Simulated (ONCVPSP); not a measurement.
## Logarithmic derivatives: mendelevium, ONCV

ONCVPSP 4.0.1 input, shortened (lines: element, Z, core and valence counts, functional; n l f; lmax; l rc ep ncon nbas qcut; lloc lpopt rc5 dvloc0; l nproj debl; icmod fcfact rcfact), LDA (Perdew-Wang 92), fully relativistic:

```
  Md 101.00   13    3  -001012      upf
    1    0    2.00
    2    0    2.00
    2    1    6.00
    3    0    2.00
    3    1    6.00
    3    2   10.00
    4    0    2.00
    4    1    6.00
    4    2   10.00
    4    3   14.00
    5    0    2.00
    5    1    6.00
    5    2   10.00
    5    3   12.00
    6    0    2.00
    6    1    6.00
    3
    0    2.10    0.00    3    7    4.50
    1    1.95    0.00    4    8    6.20
    2    1.95    0.05    4    7    5.60
    3    1.15    0.00    3    7   16.80
    4    2    0.90    0.00
    0    1    2.50
    1    2    3.90
    2    2    3.60
    3    2    0.90
    3    4.50    1.70
```

Open shells are filled in proportion to 2j + 1.

In the f channel the program set the typed energies aside and used -1.275, 0.250 Ha (j = l + 1/2; the other j can differ).

The phase is arctan(r·R′/R) of the radial function R(r), unwrapped; energies in Ha, scanned from -5 to 5 Ha. A pole is an energy at which the radial function vanishes at the test radius. The pseudo phase is shifted by a multiple of π to meet the all-electron one at the reference energy, and phase errors are pseudo minus all-electron; the curves can meet again beyond the range given. Levels narrower than the energy grid can be missing from the lists of poles.

**Question.** For each channel, where are the poles, and over which energies does the pseudopotential scatter like the atom?

**Answer.**

| channel | radius (bohr) | reference energy (Ha) | poles, all-electron | poles, pseudo | unbroken range about the reference energy with phases within 0.05 rad | phase error 1 Ha above the reference energy (rad) |
| --- | --- | --- | --- | --- | --- | --- |
| s | 2.14 | -3.37 | -3.20, 2.79 | -3.21, 1.50 | below -1.7 | -0.011 |
| p3/2 | 1.98 | -1.85 | -0.88 | -0.88 | the whole range | -0.000 |
| p1/2 | 1.98 | -2.47 | -1.96 | -1.97, 4.20 | below 4.2 | -0.001 |
| d5/2 | 1.98 | 0.05 | 1.22 | 1.21 | the whole range | -0.000 |
| d3/2 | 1.98 | 0.05 | 0.97 | 0.96 | the whole range | -0.001 |
| f7/2 | 1.17 | -1.28 | 1.14 | 1.14 | the whole range | -0.000 |
| f5/2 | 1.17 | -1.36 | 0.93 | 0.93 | the whole range | -0.000 |

Note: ghosts flagged at negative energy: s at -170.7 eV; GHOST(+) flagged for p3/2 at 54.7 eV, p1/2 at 115.8 eV, d5/2 at 176.7 eV, d3/2 at 181.6 eV. A true bound ghost makes a file unfit for plane-wave use.

Phases in the f7/2 channel:

| E (Ha) | all-electron | pseudo |
| --- | --- | --- |
| -4.96 | 1.027 | 1.027 |
| -4.48 | 0.942 | 0.942 |
| -4.00 | 0.817 | 0.817 |
| -3.52 | 0.621 | 0.621 |
| -3.04 | 0.304 | 0.304 |
| -2.56 | -0.159 | -0.159 |
| -2.08 | -0.635 | -0.636 |
| -1.60 | -0.974 | -0.974 |
| -1.12 | -1.184 | -1.184 |
| -0.64 | -1.320 | -1.320 |
| -0.16 | -1.413 | -1.413 |
| 0.32 | -1.482 | -1.483 |
| 0.80 | -1.537 | -1.537 |
| 1.28 | -1.583 | -1.583 |
| 1.76 | -1.624 | -1.624 |
| 2.24 | -1.661 | -1.661 |
| 2.72 | -1.698 | -1.698 |
| 3.20 | -1.735 | -1.735 |
| 3.68 | -1.775 | -1.775 |
| 4.16 | -1.819 | -1.820 |
| 4.64 | -1.871 | -1.872 |

Time and hardware: the ONCVPSP run behind this needed 7.1 s of wall time on one thread (processor not recorded).
